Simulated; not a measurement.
Compare A (`C#C[SiH2]S`) with its isomer B (`SC1=C[SiH2]1`).

Program: an electronic-structure code. Geometries: PBE0-D4/def2-TZVP. ΔE: electronic, gas phase. CCSD(T)/CBS is the MP2 limit (def2-TZVPP, def2-QZVPP) plus CCSD(T) − MP2 in def2-TZVPP, frozen cores. DFT in def2-TZVPP. B3LYP here is the variant with VWN-RPA as its local correlation; programs differ in this. One conformer a species, not always the lowest.

Problem. Which is lower in electronic energy at CCSD(T)/CBS, and by how much? (Best estimate.)

Solution. The program gave: A, by 110.5 kJ/mol.

Problem. Give E(B) − E(A) in kJ/mol with B3LYP-D4, PBE0-D4, ωB97M-V, CCSD(T)/def2-TZVPP, BLYP-D4, B2PLYP, HF/def2-TZVPP. (Estimate.)

Solution. The calculation gave: B3LYP-D4 100.8, PBE0-D4 77.3, ωB97M-V 98.4, CCSD(T)/def2-TZVPP 109.8, BLYP-D4 99.9, B2PLYP 108.7, HF/def2-TZVPP 133.7. None reverses the order clearly.

Problem. Does the order hold for the free energy at 298.15 K (harmonic terms from PBE0-D4)? (Best estimate.)

Solution. Computed: Yes: G(B) − G(A) = +118.3 kJ/mol, for one conformer each.

Largest T1 diagnostic: 0.014.

From PBE to PBE0 (25 % exact exchange), in def2-TZVPP and without D4, E(B) − E(A) moves by +3.7 kJ/mol. At CCSD(T), def2-SVP lies −10.8 kJ/mol from the extrapolated value and def2-TZVPP −0.8 kJ/mol.

Wall times of runs on species here (8 atoms): BLYP-D4/def2-TZVPP single point (2 runs), 2.4 to 3.6 s each; PBE0-D4/def2-TZVP vibrational analysis (2 runs), 2 to 4.1 min each. They ran on 2 threads of Arm Neoverse V1 or Intel Xeon at 2.5 GHz. The hosts were shared, so the times are rough. The program was a development build.
